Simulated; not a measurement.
Basis sets compared for mer-TiCl3(THF)3 (C12H24Cl3O3Ti). Charge 0, multiplicity 2. Geometry r2SCAN-D4/def2-SVP. The program on 2 threads of AMD EPYC 7R13 on a shared host and a share (18 GiB) of an NVIDIA H100 80GB HBM3; times are rough, and most runs start from earlier orbitals.

```xyz
43

C    -1.2375   -2.1542   -0.1350
C    -1.5280   -3.0705   -1.3162
C    -0.2445   -2.9541   -2.1404
C     0.0602   -1.4728   -2.0119
C     3.0103   -0.7277    0.1679
C     4.2717   -0.4836   -0.6402
C     4.3813    1.0420   -0.5902
C     2.9359    1.4758   -0.7681
C    -2.6358    2.0621    0.3476
C    -3.7866    2.3160    1.3045
C    -3.1612    1.9348    2.6453
C    -2.3897    0.6814    2.2819
Cl   -0.2045    1.6721   -1.6898
Cl    0.5603   -0.8397    2.2253
Cl    0.6056    2.5868    1.6529
O    -0.3278   -1.1507   -0.6564
O     2.1565    0.4007   -0.1621
O    -1.9132    0.9253    0.9208
Ti    0.1714    0.6823    0.4271
H    -2.1239   -1.6341    0.2587
H    -0.7262   -2.6598    0.6993
H    -1.7560   -4.0988   -0.9978
H    -2.3860   -2.6961   -1.8997
H     0.5610   -3.5578   -1.6879
H    -0.3638   -3.2691   -3.1881
H     1.1192   -1.1992   -2.1307
H    -0.5331   -0.8512   -2.7031
H     2.4579   -1.6463   -0.0791
H     3.1859   -0.7173    1.2558
H     5.1443   -1.0022   -0.2152
H     4.1412   -0.8271   -1.6813
H     4.7624    1.3635    0.3937
H     5.0392    1.4619   -1.3659
H     2.6620    2.4074   -0.2522
H     2.6264    1.5474   -1.8233
H    -2.9223    1.7883   -0.6766
H    -1.9339    2.9102    0.3059
H    -4.1326    3.3600    1.2594
H    -4.6450    1.6601    1.0761
H    -2.4564    2.7169    2.9740
H    -3.8939    1.7581    3.4471
H    -1.5143    0.4744    2.9113
H    -3.0367   -0.2151    2.2563
```

Single mean-field runs in def2-SVP, def2-TZVP are fitted with def2-universal-jkfit.

Binding counts from free atoms (C triplet, Cl doublet, O triplet, Ti triplet, H doublet) in the same basis, without a counterpoise term.

```csv
level,functions,energy (Eh),HOMO (eV),LUMO (eV),binding per atom (eV),wall time
PBE-D4/def2-SVP,415,-2925.0304,-2.81,-2.31,4.38,7 s
PBE0-D4/def2-SVP,415,-2925.2593,-5.22,-1.29,4.30,7.5 s
```

Q: Estimate the rows for PBE-D4/def2-TZVP (with forces), PBE0-D4/def2-TZVP.

A: 
```
                         level  functions  energy (Eh)  HOMO (eV)  LUMO (eV)  binding per atom (eV)  wall time
PBE-D4/def2-TZVP (with forces)        765   -2926.3737      -2.98      -2.49                      –      9.5 s
             PBE0-D4/def2-TZVP        765   -2926.5834      -5.28      -1.37                   4.24       18 s
```
